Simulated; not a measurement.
Nd4+, configuration [Kr] 4d10 4f3 5s1 5p6 (not the ground configuration).

All-electron calculation, Dirac Kohn-Sham, PW91, spin-unpolarised, spherical densities, finite nucleus; open shells are shared between the two j in proportion to 2j + 1; Fermi nuclear charge, rms radius 4.9123 fm. Program: a radial shooting solver on a logarithmic mesh with Libxc functionals.

Energy parts (hartree):
| part | energy |
|---|---|
| total | -9626.3625 |
| kinetic | 10380.3688 |
| electron-nucleus | -23424.0614 |
| Hartree | 3640.0943 |
| exchange-correlation | -222.7642 |

Orbitals (lengths in bohr, moments of r in powers of bohr; r(max) is where P^2 peaks):
| orbital | occ. | eigenvalue (hartree) | <r^4> | r(max) | small-component weight |
|---|---|---|---|---|---|
| 1s1/2 | 2 | -1595.240 | 1.526e-06 | 0.01510 | 4.95e-02 |
| 2s1/2 | 2 | -259.3668 | 0.0002480 | 0.08565 | 1.08e-02 |
| 2p1/2 | 2 | -245.4962 | 0.0001551 | 0.06508 | 1.09e-02 |
| 2p3/2 | 4 | -226.3788 | 0.0001966 | 0.07052 | 1.02e-02 |
| 3s1/2 | 2 | -57.64332 | 0.009930 | 0.2440 | 3.35e-03 |
| 3p1/2 | 2 | -51.71528 | 0.009163 | 0.2308 | 3.30e-03 |
| 3p3/2 | 4 | -47.89946 | 0.01096 | 0.2425 | 3.10e-03 |
| 3d3/2 | 4 | -37.56531 | 0.008217 | 0.1941 | 2.98e-03 |
| 3d5/2 | 6 | -36.74061 | 0.008686 | 0.1974 | 2.93e-03 |
| 4s1/2 | 2 | -12.83879 | 0.2501 | 0.5651 | 1.05e-03 |
| 4p1/2 | 2 | -10.59816 | 0.2897 | 0.5724 | 9.79e-04 |
| 4p3/2 | 4 | -9.76533 | 0.3447 | 0.5973 | 9.14e-04 |
| 4d3/2 | 4 | -6.07643 | 0.5127 | 0.6126 | 7.64e-04 |
| 4d5/2 | 6 | -5.92824 | 0.5418 | 0.6207 | 7.47e-04 |
| 4f5/2 | 1.28571 | -1.70831 | 2.741 | 0.6448 | 4.29e-04 |
| 4f7/2 | 1.71429 | -1.69057 | 2.837 | 0.6493 | 4.24e-04 |
| 5s1/2 | 1 | -3.00208 | 7.137 | 1.294 | 2.45e-04 |
| 5p1/2 | 2 | -2.35843 | 10.68 | 1.399 | 2.04e-04 |
| 5p3/2 | 4 | -2.22397 | 12.65 | 1.462 | 1.89e-04 |
| 5d3/2 | 0 | -1.32554 | 36.23 | 1.809 | 1.17e-04 |
| 5d5/2 | 0 | -1.30903 | 37.90 | 1.832 | 1.15e-04 |
| 6s1/2 | 0 | -1.11482 | 138.1 | 2.903 | 6.87e-05 |
| 6p1/2 | 0 | -0.92383 | 210.0 | 3.234 | 5.88e-05 |
| 6p3/2 | 0 | -0.89125 | 236.0 | 3.331 | 5.66e-05 |

The highest occupied level is 4f7/2 at -46.003 eV. The electron density at the nucleus is 4.535e+05 e/bohr^3.

Cost: the calculation behind this took 0.22 s of wall time on one thread (processor not recorded).
